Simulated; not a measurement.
Values are calculated unless marked as measured or tabulated.
Po, 84 electrons, occupied as [Xe] 4f12 5d10 6s2 6p6 (not the ground configuration).

Code: a radial shooting solver on a logarithmic mesh with Libxc functionals. Model: scalar-relativistic Kohn-Sham, PBEsol, spin-polarised, spherical densities, finite nucleus; open shells are filled with parallel spins first (spin-orbit coupling, left out, can overturn this in heavy ions); Fermi nuclear charge, rms radius 5.5628 fm.

Energy parts (eV):
part                       energy
total                  -603165.27
kinetic                 686094.93
electron-nucleus      -1506428.81
Hartree                 227899.98
exchange-correlation    -10731.38

Orbitals (lengths in bohr, moments of r in powers of bohr; <r^-3> diverges for s and p1/2; r(max) is where P^2 peaks):
| orbital | occ. | eigenvalue (eV) | r(max) | <r^-3> |
|---|---|---|---|---|
| 1s up | 1 | -93223.82 | 0.009484 | - |
| 1s down | 1 | -93223.82 | 0.009484 | - |
| 2s up | 1 | -16867.51 | 0.05528 | - |
| 2s down | 1 | -16867.42 | 0.05528 | - |
| 2p up | 3 | -14403.12 | 0.04623 | 32540 |
| 2p down | 3 | -14403.04 | 0.04623 | 32540 |
| 3s up | 1 | -4135.754 | 0.1559 | - |
| 3s down | 1 | -4133.834 | 0.1559 | - |
| 3p up | 3 | -3433.811 | 0.1566 | 7617 |
| 3p down | 3 | -3431.836 | 0.1565 | 7623 |
| 3d up | 5 | -2737.266 | 0.1276 | 910.0 |
| 3d down | 5 | -2735.734 | 0.1276 | 910.8 |
| 4s up | 1 | -995.3801 | 0.3488 | - |
| 4s down | 1 | -992.3995 | 0.3489 | - |
| 4p up | 3 | -763.5542 | 0.3684 | 1935 |
| 4p down | 3 | -760.7253 | 0.3685 | 1932 |
| 4d up | 5 | -502.2178 | 0.3727 | 207.8 |
| 4d down | 5 | -499.4687 | 0.3728 | 207.3 |
| 4f up | 7 | -216.7776 | 0.3297 | 44.29 |
| 4f down | 5 | -213.8690 | 0.3300 | 44.16 |
| 5s up | 1 | -193.6650 | 0.7396 | - |
| 5s down | 1 | -192.7808 | 0.7407 | - |
| 5p up | 3 | -124.5914 | 0.8187 | 413.4 |
| 5p down | 3 | -123.9665 | 0.8201 | 410.7 |
| 5d up | 5 | -46.4868 | 0.9506 | 33.04 |
| 5d down | 5 | -46.1200 | 0.9529 | 32.78 |
| 6s up | 1 | -21.2077 | 1.682 | - |
| 6s down | 1 | -21.0924 | 1.685 | - |
| 6p up | 3 | -7.7188 | 2.090 | 44.66 |
| 6p down | 3 | -7.6632 | 2.096 | 44.29 |

The highest occupied level is 6p down at -7.663 eV. The density falls to 0.001 e/bohr^3 at r = 4.59 bohr. Spin moment in Bohr magnetons: 2. Summed over all electrons, <r^2> = 77.93 bohr^2, which gives a Langevin (diamagnetic) susceptibility term of -61.7 x 10^-6 cm^3/mol. The electron density at the nucleus is 3.484e+06 e/bohr^3 (large components only).

Timing: the calculation behind this took 0.26 s of wall time on one thread (processor not recorded).
